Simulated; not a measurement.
Total energies of Co(C5H4SeMe)(CO)2 (C8H7CoO2Se) from the program at PBE-D4/def2-TZVP, gas phase (1 Eh = 27.2114 eV = 2625.5 kJ/mol). The reference geometry is relaxed at PBE-D4/def2-SVP.

```xyz
19

Co   -0.8885   -1.1582    0.5791
C     0.0767    0.5229   -0.1264
Se   -0.5692    2.3250    0.0097
C     0.9997    3.1662   -0.8302
C    -0.1524   -0.3694   -1.2384
C     0.4960   -1.5949   -0.9192
C     1.1847   -1.4448    0.3569
C     0.9416   -0.1366    0.8398
H     0.8076    4.2567   -0.8262
H     1.1159    2.8165   -1.8733
H     1.9137    2.9505   -0.2458
H    -0.7433   -0.1385   -2.1313
H     0.4919   -2.5054   -1.5311
H     1.7724   -2.2244    0.8560
H     1.2984    0.3077    1.7756
C    -1.5140   -2.7367    0.9023
O    -1.9256   -3.8048    1.1153
C    -2.2076   -0.3802    1.3779
O    -3.0979    0.1484    1.9095
```

```
                 state                    geometry  energy (Eh)
      charge 0 singlet                   reference  -4243.01187
      charge 1 doublet                   reference  -4242.73581
      charge 1 doublet  relaxed at PBE-D4/def2-SVP  -4242.76156
     charge -1 doublet                   reference  -4243.02153
     charge -1 doublet  relaxed at PBE-D4/def2-SVP  -4243.04219
      charge 0 triplet  relaxed at PBE-D4/def2-SVP  -4242.96765
free Co atom (quartet)                           –  -1382.48419
 free C atom (triplet)                           –    -37.79597
free Se atom (triplet)                           –  -2401.12489
 free H atom (doublet)                           –     -0.49962
 free O atom (triplet)                           –    -75.00967
```

Single mean-field runs in def2-TZVP are fitted with def2-universal-jkfit.

Task: Work out the vertical ionisation energy to the doublet.

Result: E(charge 1 doublet) − E(charge 0 singlet) = -4242.73581 − (-4243.01187) = 0.27606 Eh = 7.51 eV. For comparison, −ε of the highest occupied level is 5.17 eV at this level, 2.34 eV less.

Task: Work out the vertical electron affinity, to the doublet.

Result: E(charge 0 singlet) − E(charge -1 doublet) = -4243.01187 − (-4243.02153) = 0.00966 Eh = 0.26 eV. The basis lacks diffuse functions, which makes affinities too small.

Task: Give the fundamental gap IE − EA, the Mulliken electronegativity (IE + EA)/2 and the hardness (IE − EA)/2.

Result: From the values in Eh: IE − EA = 0.27606 − 0.00966 = 0.26640 Eh = 7.25 eV; (IE + EA)/2 = 3.89 eV; (IE − EA)/2 = 3.62 eV. The HOMO–LUMO gap of the same run is 2.53 eV, 4.72 eV smaller than the fundamental gap.

Task: How much does the charge 1 doublet relax, and what is the adiabatic ionisation energy?

Result: Relaxation: -4242.73581 − (-4242.76156) = 0.02575 Eh = 0.70 eV. Adiabatic ionisation energy: 0.25031 Eh = 6.81 eV, without zero-point energy. 

Task: How much does the charge -1 doublet relax, and what is the adiabatic electron affinity?

Result: Relaxation: -4243.02153 − (-4243.04219) = 0.02066 Eh = 0.56 eV. Adiabatic electron affinity: 0.03032 Eh = 0.83 eV, without zero-point energy. 

Task: Which of the charge 0 states is lowest, and how far above it are the others?

Result: The singlet. triplet: -4242.96765 − (-4243.01187) = 0.04422 Eh = 116.1 kJ/mol.

Task: What is the binding energy per atom against free atoms?

Result: Atoms: 1 × (-1382.48419) + 8 × (-37.79597) + 1 × (-2401.12489) + 7 × (-0.49962) + 2 × (-75.00967) = -4239.49352 Eh. Binding: -4239.49352 − (-4243.01187) = 3.51835 Eh = 95.74 eV, or 5.04 eV for each of 19 atoms (no zero-point energy, no counterpoise term).

The restricted singlet is unstable towards broken spin symmetry in Hartree–Fock (as tested in another run); at PBE-D4/def2-TZVP this wasn't settled. At PBE-D4/def2-TZVP the gap within one spin of the charge 1 doublet nearly closes, so an electron or hole may be smeared out by delocalisation error. At PBE-D4/def2-TZVP the highest occupied level of the charge -1 doublet lies above zero (up to 2.15 eV). By energy differences its removal costs 0.26 eV (vertical, to the charge 0 singlet, at PBE-D4/def2-TZVP); self-interaction error and the lack of diffuse functions both raise the level. At PBE-D4/def2-TZVP the highest occupied level of the relaxed charge -1 doublet lies above zero (up to 0.92 eV). By energy differences its removal costs 0.83 eV (each at its own geometry, to the charge 0 singlet, at PBE-D4/def2-TZVP); self-interaction error and the lack of diffuse functions both raise the level.

Time and hardware: 6 timed runs behind this (PBE-D4/def2-TZVP single point; inputs of 19 atoms) took 3.4 to 11 s of wall time each (median 5.4 s), on one NVIDIA H100 GPU, with 2 threads of AMD EPYC 7R13. Launch command: `dft run in.yaml --threads 2 --pin off --events-out ev --progress --plain --max-ram 22528MiB --backend cuda --devices 0, --max-vram 18GiB`. The hosts and some GPUs were shared, and the program was a development build.
